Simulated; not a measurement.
All-electron atom: the plutonium ion Pu48+ in [Ar] 3d10 4s2 4p5.75 4d10 5p0.25 (fractional occupations, a model configuration).

Method: Dirac Kohn-Sham, BLYP, spin-unpolarised, spherical densities, point nucleus; open shells fill j = l - 1/2 first; computed with a radial shooting solver on a logarithmic mesh with Libxc functionals.

Energy parts (eV):
part                       energy
total                  -765956.22
kinetic                 961723.69
electron-nucleus      -1884569.09
Hartree                 167920.22
exchange-correlation    -11031.03

Orbitals (lengths in bohr, moments of r in powers of bohr):
orbital  occ.  eigenvalue (eV)  <1/r>
1s1/2       2        -124391.6  128.1
2s1/2       2        -25269.37  32.51
2p1/2       2        -24455.39  32.37
2p3/2       4        -20189.70  23.36
3s1/2       2        -8091.287  11.88
3p1/2       2        -7728.598  11.75
3p3/2       4        -6723.821  9.383
3d3/2       4        -6165.457  9.260
3d5/2       6        -5963.880  8.795
4s1/2       2        -3531.433  5.466
4p1/2       2        -3369.035  5.370
4p3/2    3.75        -3054.570  4.556
4d3/2       4        -2805.716  4.427
4d5/2       6        -2743.355  4.265
4f5/2       0        -2446.049  4.077
4f7/2       0        -2426.896  4.018
5s1/2       0        -1952.122  3.001
5p1/2    0.25        -1875.121  2.943
5p3/2       0        -1747.249  2.603
5d3/2       0        -1629.222  2.521
5d5/2       0        -1603.280  2.452
6p1/2       0        -1214.023  1.864
6p3/2       0        -1148.922  1.701

The highest occupied level is 5p1/2 at -1875.1 eV. The configuration is held as typed, so some empty levels lie below it. The density falls to 0.001 e/bohr^3 at r = 0.99 bohr.

The calculation behind this took 0.13 s of wall time on one thread of Arm Neoverse V2. The host was shared with other jobs, which can slow a run.
